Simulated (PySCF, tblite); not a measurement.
Isomers of C7H12OSi, one GFN2-xTB conformer each. Single-point energies are computed at PBE0/pcSseg-1 (PySCF, gas phase, no added dispersion term), electronic only.

Question: Rank them by PBE0/pcSseg-1 energy, lowest first (kcal/mol).
A. `[CH:1]1=[CH:2][Si@:3]2([CH2:4][CH2:5]1)[CH2:6][CH2:7][O:8][CH2:9]2` with C1–C2–Si3–C4 6°, C2–Si3–C4–C5 -11°, Si3–C4–C5–C1 13°, C2–Si3–C6–C7 -112°
B. `[CH:1](=[C:2]1[CH2:3][CH2:4]1)[C@H:5]1[CH2:6][O:7][CH2:8][SiH2:9]1` with C2–C1–C5–C6 132°, C1–C2–C3–C4 179°, C1–C5–C6–O7 159°, C5–C6–O7–C8 -53°, C6–O7–C8–Si9 41°
C. `[CH3:1]/[CH:2]=[C:3](\[SiH3:4])[CH:5]1[CH2:6][C:7](=[O:8])[CH2:9]1` with C2–C3–C5–C6 -27°, C3–C5–C6–C7 -130°, C5–C6–C7–O8 -168°, C6–C7–C9–C5 -10°, C3–C5–C9–C7 132°

Answer: A (0.0), C (26.2), B (45.3).

As drawn, the highest has a three-membered ring, which the lowest lacks. GFN2-xTB itself gives, in the same order: 2.7, 0.0, 15.6. GFN2-xTB puts C/C=C(\[SiH3])C1CC(=O)C1 lowest instead; measured from each level's own lowest isomer, the values differ by up to 29.7 kcal/mol (C(=C1CC1)[C@H]1COC[SiH2]1: 15.6 against 45.3).

Which frontier levels, dipoles and rotational constants go with these structures?

```csv
SMILES,"HOMO (eV, PBE0/pcSseg-1)",LUMO (eV),dipole (D),"A, B, C (MHz)"
C1=C[Si@]2(CC1)CCOC2,-6.79,-0.07,1.96,"3143, 886.6, 871.6"
C/C=C(\[SiH3])C1CC(=O)C1,-7.16,-0.61,3.21,"2458, 778.1, 628.0"
C(=C1CC1)[C@H]1COC[SiH2]1,-6.64,0.23,1.31,"3354, 682.5, 621.2"
```

What happens when harmonic zero-point energies from GFN2-xTB frequencies are added?

```tsv
SMILES	ZPE (kcal/mol)	electronic (kcal/mol)	with ZPE (kcal/mol)
C1=C[Si@]2(CC1)CCOC2	109.2	0.0	0.0
C/C=C(\[SiH3])C1CC(=O)C1	102.6	26.2	19.6
C(=C1CC1)[C@H]1COC[SiH2]1	105.1	45.3	41.2
```

The zero-point energies span 6.6 kcal/mol. The order is unchanged.

Wall times with 21 atoms in the input: PBE0/pcSseg-1 NMR shielding in PySCF (3 runs), 52 s to 1.7 min each. They ran on one thread of Arm Neoverse N1 or Arm Neoverse V1. The hosts were shared, so the times are rough.
